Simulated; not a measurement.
Relaxation of CH7FSi2 (drawn as F[SiH2]C[SiH3]). Method: PBE0/def2-TZVP, restricted.

Input:
```yaml
crystal:
  periodic: [false, false, false]
  atoms:
    - { symbol: C, position_ang: [0.0434, 0.7933, -0.1489] }
    - { symbol: Si, position_ang: [-1.4586, -0.1383, 0.453] }
    - { symbol: F, position_ang: [-2.7438, 0.9357, 0.6469] }
    - { symbol: Si, position_ang: [1.4705, -0.3908, -0.3657] }
    - { symbol: H, position_ang: [-0.1865, 1.2758, -1.121] }
    - { symbol: H, position_ang: [0.3181, 1.5701, 0.5937] }
    - { symbol: H, position_ang: [-1.1562, -0.7773, 1.7426] }
    - { symbol: H, position_ang: [-1.8254, -1.1676, -0.5312] }
    - { symbol: H, position_ang: [1.1099, -1.4202, -1.352] }
    - { symbol: H, position_ang: [2.6493, 0.3491, -0.8396] }
    - { symbol: H, position_ang: [1.7792, -1.0299, 0.9223] }
basis:
  gaussian: { orbitals: def2-TZVP }
hamiltonian:
  xc: pbe0
magnetization:
  spin_polarized: false
relax:
  f_tol: 0.004
  max_steps: 150
  escape_saddle: false
```

Output:

```
[...]
integrals: 0.10 GiB planned
1180 factors; their error is unknown
mean field: 0.83 GiB planned
mean field evaluation 1: about -19610.3852 eV, gradient 5.5e1 eV
mean field evaluation 2: about -19606.0655 eV, gradient 6.9e1 eV
mean field evaluation 4: about -19616.3109 eV, gradient 4.2e0 eV
mean field evaluation 8: about -19616.4157 eV, gradient 4.2e-2 eV
mean field -19616.41568347 eV, -720.8899798834 hartree, gradient 6.7e-5 eV, S^2 0.000000; 0 other end points of the search recorded, 0 dependent functions left out
the calculation of the forces begins
reference -19616.41571711 eV, -720.8899811196 hartree; 25, 25 occupied and 153, 153 virtual orbitals, 1180 factors
relax step   1: F+E_penalty+E_count = -19616.41568347 eV  Δ(F+E_penalty+E_count) = +0.000e0 eV  max|allowed force component| = 1.792e0 eV/Å  Δτ_max = 0.0000 Å  (24 SCF iters, accepted)
these checks for a lower state are left out or cut short: starts, cluster_reference, orbital_swaps, neighbouring_geometries, increment
integrals: 0.10 GiB planned
1180 factors; their error is unknown
mean field: 0.83 GiB planned
mean field evaluation 16: about -19616.4461 eV, gradient 2.4e-2 eV
mean field -19616.52037216 eV, -720.8938271218 hartree, gradient 2.4e-5 eV, S^2 0.000000; 0 other end points of the search recorded, 0 dependent functions left out
the calculation of the forces begins
reference -19616.52040588 eV, -720.8938283610 hartree; 25, 25 occupied and 153, 153 virtual orbitals, 1180 factors
relax step   2: F+E_penalty+E_count = -19616.52037216 eV  Δ(F+E_penalty+E_count) = -1.047e-1 eV  max|allowed force component| = 1.067e0 eV/Å  Δτ_max = 0.0797 Å  (29 SCF iters, accepted)
these checks for a lower state are left out or cut short: starts, cluster_reference, orbital_swaps, neighbouring_geometries, increment
integrals: 0.10 GiB planned
1180 factors; their error is unknown
mean field: 0.83 GiB planned
mean field -19616.55914640 eV, -720.8952520490 hartree, gradient 2.4e-5 eV, S^2 0.000000; 0 other end points of the search recorded, 0 dependent functions left out
the calculation of the forces begins
reference -19616.55918003 eV, -720.8952532847 hartree; 25, 25 occupied and 153, 153 virtual orbitals, 1180 factors
relax step   3: F+E_penalty+E_count = -19616.55914640 eV  Δ(F+E_penalty+E_count) = -3.877e-2 eV  max|allowed force component| = 1.332e-1 eV/Å  Δτ_max = 0.0510 Å  (29 SCF iters, accepted)
these checks for a lower state are left out or cut short: starts, cluster_reference, orbital_swaps, neighbouring_geometries, increment
integrals: 0.10 GiB planned
1180 factors; their error is unknown
mean field: 0.83 GiB planned
mean field evaluation 32: about -19616.5598 eV, gradient 4.4e-5 eV
mean field -19616.55981950 eV, -720.8952767848 hartree, gradient 2.3e-5 eV, S^2 0.000000; 0 other end points of the search recorded, 0 dependent functions left out
the calculation of the forces begins
reference -19616.55985323 eV, -720.8952780244 hartree; 25, 25 occupied and 153, 153 virtual orbitals, 1180 factors
relax step   4: F+E_penalty+E_count = -19616.55981950 eV  Δ(F+E_penalty+E_count) = -6.731e-4 eV  max|allowed force component| = 2.040e-1 eV/Å  Δτ_max = 0.0341 Å  (28 SCF iters, accepted)
these checks for a lower state are left out or cut short: starts, cluster_reference, orbital_swaps, neighbouring_geometries, increment
integrals: 0.10 GiB planned
1180 factors; their error is unknown
mean field: 0.83 GiB planned
mean field -19616.56159908 eV, -720.8953421831 hartree, gradient 2.3e-5 eV, S^2 0.000000; 0 other end points of the search recorded, 0 dependent functions left out
the calculation of the forces begins
reference -19616.56163281 eV, -720.8953434227 hartree; 25, 25 occupied and 153, 153 virtual orbitals, 1180 factors
relax step   5: F+E_penalty+E_count = -19616.56159908 eV  Δ(F+E_penalty+E_count) = -1.780e-3 eV  max|allowed force component| = 3.364e-2 eV/Å  Δτ_max = 0.0112 Å  (29 SCF iters, accepted)
these checks for a lower state are left out or cut short: starts, cluster_reference, orbital_swaps, neighbouring_geometries, increment
integrals: 0.10 GiB planned
1180 factors; their error is unknown
mean field: 0.83 GiB planned
mean field -19616.56184357 eV, -720.8953511681 hartree, gradient 2.3e-5 eV, S^2 0.000000; 0 other end points of the search recorded, 0 dependent functions left out
the calculation of the forces begins
reference -19616.56187728 eV, -720.8953524069 hartree; 25, 25 occupied and 153, 153 virtual orbitals, 1180 factors
relax step   6: F+E_penalty+E_count = -19616.56184357 eV  Δ(F+E_penalty+E_count) = -2.445e-4 eV  max|allowed force component| = 5.925e-3 eV/Å  Δτ_max = 0.0090 Å  (30 SCF iters, accepted)
these checks for a lower state are left out or cut short: starts, cluster_reference, orbital_swaps, neighbouring_geometries, increment
integrals: 0.10 GiB planned
1180 factors; their error is unknown
mean field: 0.83 GiB planned
mean field -19616.56185108 eV, -720.8953514438 hartree, gradient 1.2e-5 eV, S^2 0.000000; 0 other end points of the search recorded, 0 dependent functions left out
the calculation of the forces begins
reference -19616.56188478 eV, -720.8953526825 hartree; 25, 25 occupied and 153, 153 virtual orbitals, 1180 factors
relax step   7: F+E_penalty+E_count = -19616.56185108 eV  Δ(F+E_penalty+E_count) = -7.504e-6 eV  max|allowed force component| = 2.010e-3 eV/Å  Δτ_max = 0.0014 Å  (21 SCF iters, accepted)
integrals: 0.10 GiB planned
1180 factors; their error is unknown
mean field: 0.83 GiB planned
mean field evaluation 64: about -19616.5618 eV, gradient 2.1e-1 eV
mean field -19616.56185108 eV, -720.8953514438 hartree, gradient 1.2e-5 eV, S^2 0.000000; 1 other end points of the search recorded, 0 dependent functions left out
the calculation of the forces begins
reference -19616.56188478 eV, -720.8953526825 hartree; 25, 25 occupied and 153, 153 virtual orbitals, 1180 factors
Total energy: -19616.56188478 eV, -720.8953526825 hartree
Atom 0 at     0.028368     0.736419    -0.134752 Å, force     0.000158    -0.001288     0.000165 eV/Å
Atom 1 at    -1.503426    -0.118002     0.462725 Å, force    -0.000759    -0.002010     0.000608 eV/Å
Atom 2 at    -2.690400     0.947808     0.629103 Å, force     0.000725     0.000108    -0.000235 eV/Å
Atom 3 at     1.518284    -0.378035    -0.381943 Å, force    -0.001220     0.001627     0.000087 eV/Å
Atom 4 at    -0.192635     1.231665    -1.086805 Å, force     0.000052     0.000603    -0.000761 eV/Å
Atom 5 at     0.298939     1.518378     0.583474 Å, force     0.000373     0.000771     0.000382 eV/Å
Atom 6 at    -1.283335    -0.742158     1.790720 Å, force     0.000130     0.000498    -0.000266 eV/Å
Atom 7 at    -1.961363    -1.137628    -0.513100 Å, force     0.000214     0.000539    -0.000028 eV/Å
Atom 8 at     1.215413    -1.431651    -1.386654 Å, force    -0.000020    -0.000233     0.000037 eV/Å
Atom 9 at     2.682408     0.412696    -0.860255 Å, force     0.000357    -0.000385    -0.000039 eV/Å
Atom 10 at     1.887647    -1.039591     0.897587 Å, force    -0.000010    -0.000231     0.000050 eV/Å
Dipole moment:     0.239672     0.014763    -0.073072 e Å
```

Vibrations at the relaxed geometry, end of the output:

```
Atom 3 at     1.518284    -0.378035    -0.381943 Å, force    -0.001220     0.001614     0.000090 eV/Å
Atom 4 at    -0.192635     1.231665    -1.086805 Å, force     0.000048     0.000596    -0.000759 eV/Å
Atom 5 at     0.298939     1.518378     0.583474 Å, force     0.000369     0.000766     0.000386 eV/Å
Atom 6 at    -1.283335    -0.742158     1.790720 Å, force     0.000135     0.000498    -0.000267 eV/Å
Atom 7 at    -1.961363    -1.137628    -0.513100 Å, force     0.000219     0.000539    -0.000030 eV/Å
Atom 8 at     1.215413    -1.431651    -1.386654 Å, force    -0.000018    -0.000229     0.000035 eV/Å
Atom 9 at     2.682408     0.412696    -0.860255 Å, force     0.000357    -0.000392    -0.000038 eV/Å
Atom 10 at     1.887647    -1.039591     0.897587 Å, force    -0.000008    -0.000226     0.000048 eV/Å
Dipole moment:     0.239671     0.014763    -0.073072 e Å
Vibrations: 42.64 101.38 132.23 251.51 457.55 553.95 561.37 715.44 732.96 778.80 830.92 863.77 903.52 936.80 948.15 951.77 970.32 1022.43 1072.15 1388.90 2223.60 2227.00 2228.23 2240.23 2242.36 3052.99 3110.82 cm⁻¹, zero-point energy 1.955342 eV
```

Outcome: the intended bonds are there; minimum. Bonds are judged by distance (1.2 times the sum of covalent radii, 1.32 for bridging hydrogen, 1.5 where pieces are held stiffly; atoms across a flat four-ring of two O, N, S or halogen bridges, and doubly bridged s-block atoms, are not joined).
